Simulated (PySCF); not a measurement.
Saddle point of CH7FOSi, singlet (CH₆OSi ([CH3][O][SiH3]) + HF → CH₅FOSi ([CH3][O][SiH2][F]) + H₂; bonds formed: Si1–F8, H2–H7; bonds broken: Si1–H2, H7–F8), PBE0-D4/def2-TZVP structure:

```xyz
11
angstrom
Si 0.6956 0.1615 0.8343
H 1.9591 -0.9784 0.7859
O -0.8775 -0.0742 0.5068
C -1.5478 0.1296 -0.7197
H 1.3050 1.4874 0.6117
H 0.6717 -0.1146 2.2938
H 1.8175 -0.8401 -0.1696
F 1.1840 -0.3197 -1.0326
H -1.1797 -0.5548 -1.4854
H -2.6095 -0.0523 -0.5481
H -1.4184 1.1556 -1.0771
```

Energies are electronic, without zero-point energy. Barriers and step energies count from the start structure reached by relaxing down the imaginary mode; all methods use the PBE0-D4 structures, on which another method's saddle can fall below an end. PySCF 2.14 with density fitting (its default auxiliary sets; JK sets also for MP2 and CCSD(T)); basis: def2-TZVPP, with def2-QZVPP for the basis limit; cores frozen in the correlated methods. B3LYP uses VWN-RPA correlation. Extrapolation: Hartree–Fock as exp(−7.88 √X), correlation as X^−2.97.

```
   method  barrier (kJ/mol)  step energy (kJ/mol)
    SPW92                 ?                -108.5
   PBE-D4              96.5                -115.1
r2SCAN-D4             101.3                -130.0
  PBE0-D4             114.1                -116.9
 B3LYP-D4                 ?                -126.1
 BHLYP-D4                 ?                -129.4
  wB97M-V             116.7                -127.7
       HF             188.0                -136.1
      MP2             125.6                -129.7
     CCSD             141.5                -125.5
  CCSD(T)             131.6                -125.2
```

Fill in the withheld barriers. (To be estimated.)

Computed: B3LYP-D4 121.4; BHLYP-D4 139.6; SPW92 66.4 kJ/mol. Each is the energy of the saddle less that of the start structure, by the same method.

For comparison, the barrier by CCSD(T) at an estimated basis limit (MP2 extrapolated from triple and quadruple zeta, plus CCSD(T) − MP2 in triple zeta) is 127.7 kJ/mol.

T1 diagnostic: at most 0.013.

Labels in which every atom is bracketed show which atoms are joined, not bond orders.

For scale, one of the runs: CCSD(T)/def2-TZVPP, 233 basis functions, launched by `OMP_NUM_THREADS=4 python run.py`. The run took 15 min on 4 CPU threads of an Arm Neoverse V2 (shared host), with 4.5 GiB of host memory at its peak.
